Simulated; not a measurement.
Exchange energies: the exact (Fock) value of the Kohn-Sham orbitals and density-functional approximations, in hartree. Species: Mg2+ [Ne]; K4+ [Ne] 3s2 3p3. Calculated with a radial shooting solver on a logarithmic mesh with Libxc functionals: non-relativistic Kohn-Sham, exchange-only B88, spin-polarised, spherical densities, point nucleus. Every spin shell is full or empty, so the densities are truly spherical. Functionals are evaluated on that one density, not self-consistently.

functional	Mg2+	K4+
exact	-15.6267	-31.1342
LDA	-14.273	-28.732
revPBE	-15.628	-31.085
PW86	-15.728	-31.266
SOGGA	-15.039	-30.061
EV93	-15.902	-31.464
APBE	-15.733	-31.305
SCAN	-15.688	-31.216
r2SCAN	-15.657	-31.129
TASK	-15.237	-30.209
MVS	-15.620	-31.057

Timing: of two timed runs behind this, the shorter needed 0.1 s of wall time and the longer 0.12 s, on one thread (processor not recorded).
